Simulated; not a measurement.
The numbers below are computed, except where a source is named.
Q: Isoelectronic series with 61 electrons, all held in the configuration [Xe] 4f5 6s2, which need not be the ground one along the series. Level of theory: scalar-relativistic Kohn-Sham, PBE, spin-polarised, spherical densities, finite nucleus; open shells are filled with parallel spins first (spin-orbit coupling, left out, can overturn this in heavy ions); Fermi nuclear charge, rms radius of each element as measured or else 0.836 A^(1/3) + 0.57 fm (a radial shooting solver on a logarithmic mesh with Libxc functionals). Total energies (hartree) and orbital eigenvalues (eV):

ion    E (hartree)      4f up    6s down
Pm     -10020.1236    -3.1584    -3.4077
Dy5+   -12147.4568  -106.7551   -48.8116
Lu10+  -14518.8843  -267.4335  -121.3482
Os15+  -17143.5473  -475.9945  -217.7628
Tl20+  -20033.0970  -729.7757  -337.4841
Rn25+  -23201.5009  -1027.535  -480.6994
Pa30+  -26666.9603  -1368.570  -648.0380
Cm35+  -30449.9084  -1752.451  -840.4463
Md40+  -34577.1675  -2178.879  -1059.238
Sg45+  -39081.4408  -2647.636  -1306.112
Rg50+  -44003.9410  -3158.550  -1583.242

Estimate the row of Lv55+.

A: E (hartree) -49398.4281; 4f up -3711.460; 6s down -1893.430.

Run times: 12 timed runs behind this needed 0.27 to 0.3 s of wall time each (median 0.29 s), on one thread (processor not recorded).
